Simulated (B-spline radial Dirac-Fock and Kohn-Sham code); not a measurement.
# Md³⁺: scattering cross sections and density moments

System: the Md³⁺ ion, configuration [Rn] 5f10 6d2 (an excited configuration).

These are calculated numbers from a radial atomic solver; the model is configuration-average Dirac-Fock orbitals.

- Sum of ⟨r⟩: 49.72 bohr
- Sum of ⟨r²⟩: 52.60 bohr²
- Sum of ⟨1/r⟩: 937.22 per bohr
- Langevin diamagnetic susceptibility: -41.7 × 10⁻⁶ cm³/mol
- Lamb shielding (α²/3)Σ⟨1/r⟩: 16640 ppm

Coherent scattering is the Thomson cross section weighted by f₀², without anomalous dispersion; incoherent scattering is Klein-Nishina weighted by S. The Lamb formula is the non-relativistic shielding expression. Electron correlation is left out.

```csv
hν (keV),coherent (b),incoherent (b),incoherent per electron (b)
1,6231,0.8391,0.00856
2,5826,2.739,0.0280
5,4293,8.750,0.0893
10,2661,16.40,0.167
20,1331,26.12,0.266
50,385.9,36.74,0.375
500,7.376,27.40,0.280
1000,1.977,20.40,0.208
```

Incoherent scattering overtakes coherent scattering between 50 and 500 keV.
